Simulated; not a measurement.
A structure relaxed at PBE-D4/def2-SVP, charge 0, singlet:

```xyz
5

Ge   -0.5434   -1.6348   -1.0609
Ge   -0.4646   -0.8355    1.2928
Ge   -0.6703    1.5752    0.4906
C     1.1373    0.9851   -0.1189
C     0.5411   -0.0900   -0.6036
```

**Question.** Give its formula.

**Answer.** Ge₃C₂.

**Question.** Summarise the bond lengths by kind (pairs closer than 1.2 times the sum of covalent radii, bridged metal pairs left out).

**Answer.** 4 × C–Ge 1.94 to 2.33 Å; 2 × Ge–Ge 2.49 to 2.55 Å; 1 × C–C 1.32 Å.

The restricted singlet is unstable towards broken spin symmetry in Hartree–Fock (as tested in another run); at PBE-D4/def2-SVP this wasn't settled. Another isomer (singlet) lies 0.21 eV lower at PBE0-D4/def2-TZVP; other spin states weren't run for this one.

The PBE-D4/def2-SVP relaxation behind this (5 atoms in its input) needed 9 s (wall time) on 4 threads of Intel Xeon at 2.7 GHz. The host was shared, and the program was a development build.
